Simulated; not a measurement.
The numbers below are computed, except where a source is named.
Cd+, configuration [Kr] 4d(3/2: 4, 5/2: 5) 5s2 (not the ground configuration).

Level of theory: Dirac Kohn-Sham, PBE, spin-unpolarised, spherical densities, finite nucleus; Fermi nuclear charge, rms radius 4.6087 fm (a radial shooting solver on a logarithmic mesh with Libxc functionals).

Energy parts (eV):
part                       energy
total                 -152254.753
kinetic                159654.301
electron-nucleus      -368769.845
Hartree                 61056.208
exchange-correlation    -4195.417

Orbitals (lengths in bohr, moments of r in powers of bohr):
orbital  occ.  eigenvalue (eV)      <r^4>
1s1/2       2        -26522.33  4.065e-06
2s1/2       2        -3948.843  0.0007161
2p1/2       2        -3677.177  0.0004648
2p3/2       4        -3484.723  0.0005392
3s1/2       2        -747.6580    0.03300
3p1/2       2        -638.7906    0.03246
3p3/2       4        -604.4148    0.03651
3d3/2       4        -411.7935    0.03241
3d5/2       6        -404.8075    0.03364
4s1/2       2        -119.6969      1.133
4p1/2       2         -84.6591      1.557
4p3/2       4         -78.7636      1.773
4d3/2       4         -24.9976      6.114
4d5/2       5         -24.2499      6.479
5s1/2       2         -14.5824      84.27

The highest occupied level is 5s1/2 at -14.582 eV. The electron density at the nucleus is 1.595e+05 e/bohr^3. Summed over all electrons, <r^2> = 41.61 bohr^2, which gives a Langevin (diamagnetic) susceptibility term of -33 x 10^-6 cm^3/mol. The density falls to 0.001 e/bohr^3 at r = 4.05 bohr.

The calculation behind this needed 0.1 s on one thread (processor not recorded).
